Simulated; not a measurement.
Species: the promethium ion Pm3+. Configuration: [Xe] 4f4.

All-electron calculation, scalar-relativistic Kohn-Sham, MS2 meta-GGA, spin-polarised, spherical densities, finite nucleus; open shells are filled with parallel spins first (spin-orbit coupling, left out, can overturn this in heavy ions); meta-GGA in the generalised Kohn-Sham scheme; Fermi nuclear charge, rms radius 4.962 fm. Program: a radial shooting solver on a logarithmic mesh with Libxc functionals.

Energy parts (eV):
part                      energy
total                 -272613.33
kinetic                290762.14
electron-nucleus      -661097.65
Hartree                103906.06
exchange-correlation    -6183.88

Orbitals (lengths in bohr, moments of r in powers of bohr; <r^-3> diverges for s and p1/2):
| orbital | occ. | eigenvalue (eV) | <r^2> | <r> | <r^-3> |
|---|---|---|---|---|---|
| 1s up | 1 | -45088.45 | 0.0007312 | 0.02317 | - |
| 1s down | 1 | -45088.45 | 0.0007312 | 0.02317 | - |
| 2s up | 1 | -7364.266 | 0.01154 | 0.09888 | - |
| 2s down | 1 | -7364.231 | 0.01154 | 0.09888 | - |
| 2p up | 3 | -6574.119 | 0.009262 | 0.08711 | 9570 |
| 2p down | 3 | -6574.091 | 0.009262 | 0.08711 | 9570 |
| 3s up | 1 | -1636.507 | 0.07730 | 0.2601 | - |
| 3s down | 1 | -1635.613 | 0.07719 | 0.2599 | - |
| 3p up | 3 | -1387.184 | 0.07753 | 0.2587 | 1963 |
| 3p down | 3 | -1386.125 | 0.07741 | 0.2584 | 1967 |
| 3d up | 5 | -1046.980 | 0.06578 | 0.2364 | 266.8 |
| 3d down | 5 | -1045.949 | 0.06564 | 0.2362 | 267.3 |
| 4s up | 1 | -353.5095 | 0.3945 | 0.5916 | - |
| 4s down | 1 | -350.7837 | 0.3943 | 0.5915 | - |
| 4p up | 3 | -271.4304 | 0.4451 | 0.6260 | 428.3 |
| 4p down | 3 | -268.4307 | 0.4447 | 0.6256 | 428.0 |
| 4d up | 5 | -155.6955 | 0.5431 | 0.6846 | 48.68 |
| 4d down | 5 | -152.1608 | 0.5439 | 0.6848 | 48.66 |
| 4f up | 4 | -32.6712 | 1.105 | 0.9294 | 6.182 |
| 4f down | 0 | -28.8719 | 1.188 | 0.9561 | 6.032 |
| 5s up | 1 | -70.2731 | 2.203 | 1.403 | - |
| 5s down | 1 | -68.8623 | 2.280 | 1.427 | - |
| 5p up | 3 | -49.7975 | 2.895 | 1.603 | 63.11 |
| 5p down | 3 | -48.7401 | 2.968 | 1.624 | 59.59 |

The highest occupied level is 4f up at -32.671 eV. For comparison, the ionisation energy in NIST's Atomic Spectra Database is 41.2 eV (semi-empirical). In exact Kohn-Sham theory the highest level is minus the ionisation energy, but local and semilocal functionals leave it too shallow, through self-interaction and a potential that decays too fast; potentials with the right tail come closer. The spin density at the nucleus is 6.89 e/bohr^3 (1s 0.04, 2s -0.40, 3s -9.92, 4s 2.50, 5s 14.68). Spin moment in Bohr magnetons: 4. Summed over all electrons, <r^2> = 36.74 bohr^2, which gives a Langevin (diamagnetic) susceptibility term of -29.1 x 10^-6 cm^3/mol. The density falls to 0.001 e/bohr^3 at r = 3.34 bohr. The electron density at the nucleus is 5.137e+05 e/bohr^3 (large components only).

Time and hardware: the calculation behind this took 0.27 s (wall time) on one thread of Arm Neoverse N1. The host was shared with other jobs.
